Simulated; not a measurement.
A set of 12 reactions (atomization), with CCSD(T)/CBS values in kJ/mol:

```json
{"reaction": "`[SiH3]S[SiH2]S[SiH3]` → 8 H• + 2 S• + 3 Si•", "ΔE": "3955.2"}
{"reaction": "`[CH3][GeH]([CH3])[CH3]` → 3 C• + Ge• + 10 H•", "ΔE": "5038.7"}
{"reaction": "`[F][Al@H-]1[OH+][Al@@H-]([F])[OH+]1` → 2 Al• + 2 F• + 4 H• + 2 O•", "ΔE": "3959.8"}
{"reaction": "`CN[SiH2]CN` → 2 C• + 10 H• + 2 N• + Si•", "ΔE": "5313.1"}
{"reaction": "`[SiH2][CH2][GeH3]`• → C• + Ge• + 7 H• + Si•", "ΔE": "2991.5"}
{"reaction": "`O[SiH2]C[AsH2]` → As• + C• + 7 H• + O• + Si•", "ΔE": "3643.5"}
{"reaction": "`C=[CH][Al]([OH])[OH]` → Al• + 2 C• + 5 H• + 2 O•", "ΔE": "4065.1"}
{"reaction": "`OC(O)=CF` → 2 C• + F• + 3 H• + 2 O•", "ΔE": "3254.7"}
{"reaction": "`C=C(N)BF` → B• + 2 C• + F• + 5 H• + N•", "ΔE": "4069.7"}
{"reaction": "`C=C[SiH2]Br` → Br• + 2 C• + 5 H• + Si•", "ΔE": "3257.1"}
{"reaction": "`[OH][Sb]([F])[F]` → 2 F• + H• + O• + Sb•", "ΔE": "1719.7"}
{"reaction": "`C[O][Al]([NH2])[SiH3]` → Al• + C• + 8 H• + N• + O• + Si•", "ΔE": "4466.5"}
```

Computed with an electronic-structure code on PBE0-D4/def2-TZVP structures; ΔE is electronic, products minus reactants. CCSD(T)/CBS adds triple-zeta CCSD(T) − MP2 to the extrapolated MP2 energy (def2 sets, frozen cores). This one scheme is used for every species, atoms too. Functionals use def2-TZVPP. B3LYP here is the variant with VWN-RPA as its local correlation; programs differ in this. No spin–orbit coupling; open shells (•) take unrestricted orbitals. Spin–orbit coupling would lower the free atoms: a little for Al, B, C, F, O, S, Si; clearly for Br, Ge. def2 core potentials past Kr. For As, Br, Ge, Sb outer-core shells are correlated without core-valence functions, so the limit isn't a true one: a few kJ/mol of doubt a bond, and 10 to 20 or more in all where bonds break to atoms. Scalar relativity is left out up to krypton. One conformer a species, not always the lowest.

Problem. Give the mean, mean absolute and largest difference (level minus CCSD(T)/CBS, kJ/mol) for: r2SCAN-D4, PBE0-D4, B3LYP-D4, ωB97M-V, B2PLYP, PBE0, B3LYP, HF/def2-TZVPP, MP2/def2-TZVPP, SCS-MP2/def2-TZVPP, CCSD(T)/def2-TZVPP, SCS-MP2/def2-QZVPP, HF/CBS(def2), CCSD/CBS(def2). (Estimate.)

Solution. The program gave:
| level | mean | mean absolute | largest |
| --- | --- | --- | --- |
| r2SCAN-D4 | -4.5 | 14.7 | -33.8 |
| PBE0-D4 | -29.0 | 39.8 | -132.2 |
| B3LYP-D4 | -14.5 | 24.2 | -84.3 |
| ωB97M-V | -3.4 | 16.7 | -40.5 |
| B2PLYP | -54.1 | 54.1 | -94.9 |
| PBE0 | -47.6 | 54.6 | -149.9 |
| B3LYP | -49.9 | 51.6 | -118.2 |
| HF/def2-TZVPP | -1049.8 | 1049.8 | -1512.0 |
| MP2/def2-TZVPP | -53.8 | 57.9 | -121.3 |
| SCS-MP2/def2-TZVPP | -63.5 | 63.5 | -94.4 |
| CCSD(T)/def2-TZVPP | -105.2 | 105.2 | -148.1 |
| SCS-MP2/def2-QZVPP | 7.1 | 16.1 | 32.1 |
| HF/CBS(def2) | -1041.1 | 1041.1 | -1501.0 |
| CCSD/CBS(def2) | -53.6 | 53.6 | -70.9 |

The largest T1 diagnostic in the set is 0.018, for Al• (customary mark 0.045).

CCSD(T)/CBS is a level of theory with its own doubt, and the functionals carry their triple-zeta basis error, so these figures describe this set and don't rank the functionals.

Wall times of runs on species here (5 to 15 atoms): PBE0-D4/def2-TZVPP single point (12 runs), 1.6 to 5.5 s each on 2 to 4 threads, plus one NVIDIA H100 GPU for one of the runs; r2SCAN-D4/def2-TZVPP single point (12 runs), 2.4 to 9.1 s each on 2 to 4 threads, plus one NVIDIA H100 GPU for one of the runs; B97M-V/def2-TZVPP single point (7 runs), 4 to 15 s each on 2 to 4 threads; MP2/def2-QZVPP single point (12 runs), 4.3 to 44 s each on 2 to 4 threads, plus one NVIDIA H100 GPU for 2 of the runs; PBE0-D4/def2-TZVP relaxation (12 runs), 10 s to 2 min each on 2 to 4 threads, plus one NVIDIA H100 GPU for one of the runs; PBE0-D4/def2-TZVP vibrational analysis (7 runs), 62 s to 3 min each on 2 to 4 threads. They ran on various AMD EPYC, Arm Neoverse and Intel Xeon processors. The hosts and some GPUs were shared, and the program was a development build.
